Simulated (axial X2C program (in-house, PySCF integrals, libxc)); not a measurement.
# FrP: cheaper levels and CCSD(T), two-component

All values were computed with an axial X2C code built on PySCF integrals. Two-component (2c) means X2C with spin–orbit coupling and atomic mean-field two-electron Coulomb and Gaunt terms. Basis: Fr dyall-cv3z [16s18p12d6f1g], P dyall-v3z [8s7p2d1f] (cores contracted in-house); Gaussian nuclei, density fitting, unrestricted open shells. Masses: Fr 223.020 u, P 30.974 u.

State: Ω = 1 (⟨Sz⟩ = 1.00, ⟨Lz⟩ = 0.00 at HF); fragments Fr + P.

| level | Re (Å) | ωe (cm⁻¹) | De (eV) |
| --- | --- | --- | --- |
| PBE0 | 3.325 | 160.2 | 1.29 |
| CCSD | 3.366 | 160.1 | 0.923 |
| TPSS | 3.347 | 156.4 | 1.51 |

Correlated methods: 14 electrons correlated (number of frozen shells: Fr 5 s, 4 p, 3 d, 1 f; P 2 s, 1 p), 266 virtual spin orbitals or spinors in MP2, 90 natural virtuals in coupled cluster.

CCSD(T), same Hamiltonian and basis:

Re = 3.362 Å, ωe = 159.9 cm⁻¹, De = 0.95 eV; T1 = 0.011 (Lee–Taylor normalisation).

Task: Give the differences from CCSD(T) in the columns below.

Result: 

```csv
level,ΔRe (Å),Δωe (cm⁻¹),ΔDe (eV)
PBE0,-0.037,0.3,0.34
CCSD,0.004,0.2,-0.03
TPSS,-0.015,-3.5,0.56
```

The state is a single determinant with fixed occupations, the lowest that a limited PBE0 search found. Dissociation energies refer to the lowest single-determinant-based atoms at the same level and basis. Density functionals use the spin component along the axis (collinear). Coupled cluster ran in a truncated set of natural virtual spinors; the MP2 energy of the rest was added. (T) has no such correction and the atoms are truncated less, which lowers De at CCSD(T) by a hundredth of an eV or more. PBE0 can misorder states that lie within some tenths of an eV, so this need not be the ground state of the molecule. The nearest other 2c determinant of the search, Ω = 2, lies 0.37 eV up at the distance of the search. With several unpaired electrons one determinant need not be a pure state. Open-shell Ω = 0 determinants with evenly filled partner blocks cannot be reached by this program, so the Ω shown need not be the lowest component. This is the Ω = 1 component of a π² triplet; the 0⁺ component is not one determinant and can lie lowest.

Cost: 3 timed runs behind this (inputs of 2 atoms) took 5.8 to 48 s of wall time each, on one thread of AMD EPYC 9B45 (Zen 5). The hosts were shared with other jobs.
